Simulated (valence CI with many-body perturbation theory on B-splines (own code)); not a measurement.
Results of a calculation; reference values are marked as such.
**Sg⁹³⁺: what the settings do**

Method: relativistic CI+MBPT: three valence electrons over a frozen Dirac-Fock core [Ne], radial functions for each j: 6 s, 6 p, 5 d, 3 f, 1 g, with the one-electron correlation potential Σ1, the two-electron term Σ2, the three-electron term Σ3, Breit, model QED; selected CI, second order for the rest, scaled by the run's own slope (own B-spline code, finite nucleus).

No measured spectrum was set against this ion. As an estimate, large intervals hold to a few tenths of a per cent, small ones and those within an open d or f shell to about a per cent.

The reference run has the lowest level (3s^2 3p1/2) J=1/2 and an ionisation energy of 16828.4 eV. Its largest variational space holds 2882 state functions.

Levels are named by their leading jj configuration (3d3/2^4 stands for four electrons in 3d with j = 3/2), which in mixed levels can hold well under half, so a name can repeat and another be missing. Letters in brackets count levels of one name in rising energy.

Reference levels: (3s 3p1/2^2) J=1/2 2488410, (3s^2 3p3/2) J=3/2 17916000, (3s 3p1/2 3p3/2) J=3/2 [a] 19971700, (3s 3p1/2 3p3/2) J=5/2 20216000, (3s 3p1/2 3p3/2) J=3/2 [b] 20389700, (3s 3p1/2 3p3/2) J=1/2 20605400, (3s^2 3d3/2) J=3/2 21012300, (3s 3p1/2 3d3/2) J=3/2 [a] 22629500, (3s 3p1/2 3d3/2) J=5/2 22893700, (3p1/2^2 3p3/2) J=3/2 22930300, (3s 3p1/2 3d3/2) J=1/2 23279700, (3s 3p1/2 3d3/2) J=3/2 [b] 23478400 cm⁻¹.

(1) Rank these changes by the mean size of the shift of these levels, smallest first.
A. hole-hole ladder in Σ2 on → off
B. scale of Σ1 1 → 0
C. QED terms on → off
D. scale of Σ2 1 → 0.8

## Answers

(1) A (220 cm⁻¹), D (550 cm⁻¹), B (2100 cm⁻¹), C (140000 cm⁻¹).

Timing: 3 timed runs behind this took 6.9 to 7.4 s of wall time each, on one thread of Arm Neoverse V2. The hosts were shared, so the times are rough.
